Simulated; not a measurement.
Ideal-gas functions of `[OH][Al]([SH])[AlH][F]` at 600 K and 1 bar, from a frequency run at PBE0-D4/def2-TZVP.

Molar mass 124.05 g/mol, point group Cs (symmetry number 1), electronic degeneracy 1, moments of inertia 167.425, 390.51, 557.925 u Å². Harmonic wavenumbers (cm⁻¹, unscaled): 32, 52, 158, 159, 178, 265, 321, 360, 424, 497, 603, 642, 670, 814, 866, 1923, 2705, 3952.

Use S(trans) = R[1.5 ln M + 2.5 ln T − 1.1517]; rotational temperatures θ = 24.2544 K / I; S(rot) = R[ln(√π/σ · √(T³/θAθBθC)) + 1.5]; for each mode x = 1.438777 ν̃/T, S = R[x/(eˣ − 1) − ln(1 − e⁻ˣ)] and H = RT x/(eˣ − 1); 1 cm⁻¹ = 0.0119627 kJ/mol; R = 8.31446 J/(mol·K).

By hand: the entropy, in J/(mol·K).

Translation 183.5. Rotation: θ = 0.1449, 0.0621, 0.0435 K, giving 129.6. Vibration, mode by mode: 29.66, 25.63, 16.43, 16.38, 15.46, 12.22, 10.69, 9.79, 8.53, 7.33, 5.94, 5.50, 5.21, 3.96, 3.59, 0.47, 0.09, 0.01, in all 176.9. Electronic 0.0. Sum 490.0 J/(mol·K).

By hand: H − E and G − E in kJ/mol, counted from the electronic energy.

Zero-point energy ½ × 14621 × 0.0119627 = 87.5; thermal vibration 46.9; translation, rotation and pV give 4 RT = 20.0. H − E = 154.4 kJ/mol, and G − E = 154.4 − 600 × 490.0/1000 = -139.6 kJ/mol.

Vibration gives 36 % of the entropy, 55.3 J/(mol·K) of it from the modes under 150 cm⁻¹: soft modes count most, and the harmonic formula is weakest for them. The sum counts one conformer and one mirror image; others add a mixing term.

Wall-clock times of runs on this molecule (8 atoms): PBE0-D4/def2-TZVP relaxation, 54 s; PBE0-D4/def2-TZVP vibrational analysis, 2.9 min. They ran on 2 threads of Arm Neoverse V2. The hosts were shared with other jobs. The program was a development build.
